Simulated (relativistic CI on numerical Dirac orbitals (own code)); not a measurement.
Inner-shell lines of Rg C

Method of calculation: Dirac-Coulomb-Breit CI, separate exchange-only KLI orbitals for each configuration, model QED (radiative potential, 1s self-energy scaled to tabulated hydrogen-like ionisation energies up to Z = 110 and extrapolated), unscaled Slater integrals (own radial code, finite nucleus).

CI space (outside the closed core 2s2 2p6): 1s2 3s2, 1s 3s2 3p, 1s 3s2 4p, 1s 3s 3p 4p, 1s2 3s 3p, 1s 3s 3p2. Levels of other configurations are missing.

The table holds the strongest lines. The upper levels have an inner-shell vacancy. Auger decay, open to those above the ionisation limit, is not computed, and radiative decays to configurations outside the model are missing too. Absolute energies can be off by a few tenths of a per cent, so close lines can change order. LS names give the leading component, which can be well under half, for lower levels too. Brackets number the levels in order of energy.

| λ (Å) | Upper | Lower | A (s⁻¹) | gA (s⁻¹) |
| --- | --- | --- | --- | --- |
| 0.0695509 | 1s 3s 3p2 5P_1 [8] | 1s2 3s 3p 3P°_1 [3] | 1.09e+16 | 3.27e+16 |
| 0.0695309 | 1s 3s2 3p 3P°_1 [6] | 1s2 3s2 1S_0 [1] | 1.12e+16 | 3.36e+16 |
| 0.0695253 | 1s 3s 3p2 5P_2 [12] | 1s2 3s 3p 3P°_2 [4] | 7.71e+15 | 3.86e+16 |
| 0.069525 | 1s 3s 3p2 3D_2 [15] | 1s2 3s 3p 1P°_1 [5] | 7.02e+15 | 3.51e+16 |
| 0.069523 | 1s 3s 3p2 3D_3 [13] | 1s2 3s 3p 3P°_2 [4] | 1.10e+16 | 7.71e+16 |
| 0.0695162 | 1s 3s 3p2 3D_1 [17] | 1s2 3s 3p 1P°_1 [5] | 9.77e+15 | 2.93e+16 |
| 0.069511 | 1s 3s 3p2 3P_1 [14] | 1s2 3s 3p 3P°_2 [4] | 8.83e+15 | 2.65e+16 |
| 0.0694876 | 1s 3s 3p2 1D_2 [18] | 1s2 3s 3p 1P°_1 [5] | 4.18e+15 | 2.09e+16 |
| 0.0684089 | 1s 3s 3p2 3P_1 [14] | 1s2 3s 3p 3P°_1 [3] | 9.34e+15 | 2.80e+16 |
| 0.0683981 | 1s 3s 3p2 3D_2 [15] | 1s2 3s 3p 3P°_1 [3] | 1.43e+16 | 7.13e+16 |
| 0.0683978 | 1s 3s 3p2 3P_1 [14] | 1s2 3s 3p 3P°_0 [2] | 1.47e+16 | 4.41e+16 |
| 0.0683929 | 1s 3s 3p2 3P_0 [16] | 1s2 3s 3p 3P°_1 [3] | 2.47e+16 | 2.47e+16 |
| 0.0683896 | 1s 3s 3p2 3D_1 [17] | 1s2 3s 3p 3P°_1 [3] | 1.16e+16 | 3.48e+16 |
| 0.0683785 | 1s 3s 3p2 3D_1 [17] | 1s2 3s 3p 3P°_0 [2] | 1.02e+16 | 3.07e+16 |
| 0.0683765 | 1s 3s 3p2 5P_3 [20] | 1s2 3s 3p 3P°_2 [4] | 6.47e+15 | 4.53e+16 |
| 0.0683709 | 1s 3s2 3p 1P°_1 [11] | 1s2 3s2 1S_0 [1] | 2.51e+16 | 7.53e+16 |
| 0.0683619 | 1s 3s 3p2 1D_2 [18] | 1s2 3s 3p 3P°_1 [3] | 8.67e+15 | 4.34e+16 |
| 0.0683602 | 1s 3s 3p2 1P_1 [23] | 1s2 3s 3p 1P°_1 [5] | 3.16e+16 | 9.48e+16 |
| 0.0683549 | 1s 3s 3p2 3P_2 [21] | 1s2 3s 3p 3P°_2 [4] | 3.18e+16 | 1.59e+17 |
| 0.0683464 | 1s 3s 3p2 3S_1 [22] | 1s2 3s 3p 3P°_2 [4] | 1.57e+16 | 4.70e+16 |
| 0.068341 | 1s 3s 3p2 3P_2 [24] | 1s2 3s 3p 1P°_1 [5] | 8.57e+15 | 4.29e+16 |
| 0.0683299 | 1s 3s 3p2 1S_0 [25] | 1s2 3s 3p 1P°_1 [5] | 1.85e+16 | 1.85e+16 |
| 0.0661617 | 1s 3s 3p 4p 3D_2 [28] | 1s2 3s 3p 3P°_1 [3] | 3.89e+15 | 1.95e+16 |
| 0.0661158 | 1s 3s 3p 4p 3D_3 [44] | 1s2 3s 3p 3P°_2 [4] | 3.94e+15 | 2.76e+16 |
| 0.06573 | 1s 3s 3p 4p 3S_1 [38] | 1s2 3s 3p 3P°_1 [3] | 7.14e+15 | 2.14e+16 |
| 0.0657159 | 1s 3s 3p 4p 3D_1 [41] | 1s2 3s 3p 3P°_0 [2] | 8.93e+15 | 2.68e+16 |
| 0.0656927 | 1s 3s 3p 4p 3P_2 [53] | 1s2 3s 3p 3P°_2 [4] | 5.35e+15 | 2.67e+16 |
| 0.0656925 | 1s 3s2 4p 1P°_1 [35] | 1s2 3s2 1S_0 [1] | 1.04e+16 | 3.12e+16 |
| 0.0656903 | 1s 3s 3p 4p 5P_3 [54] | 1s2 3s 3p 3P°_2 [4] | 4.79e+15 | 3.35e+16 |
| 0.065687 | 1s 3s 3p 4p 3P_1 [55] | 1s2 3s 3p 3P°_2 [4] | 9.59e+15 | 2.88e+16 |
| 0.0656868 | 1s 3s 3p 4p 3D_2 [43] | 1s2 3s 3p 3P°_1 [3] | 5.19e+15 | 2.59e+16 |
| 0.0656855 | 1s 3s 3p 4p 3D_2 [60] | 1s2 3s 3p 1P°_1 [5] | 4.99e+15 | 2.50e+16 |
| 0.0656782 | 1s 3s 3p 4p 3D_3 [56] | 1s2 3s 3p 3P°_2 [4] | 3.08e+15 | 2.16e+16 |
| 0.0656744 | 1s 3s 3p 4p 3P_2 [58] | 1s2 3s 3p 3P°_2 [4] | 3.83e+15 | 1.92e+16 |
| 0.0656668 | 1s 3s 3p 4p 1P_1 [63] | 1s2 3s 3p 1P°_1 [5] | 6.04e+15 | 1.81e+16 |

Timing: the run behind this took 0.24 s (wall time) on one thread (processor not recorded).
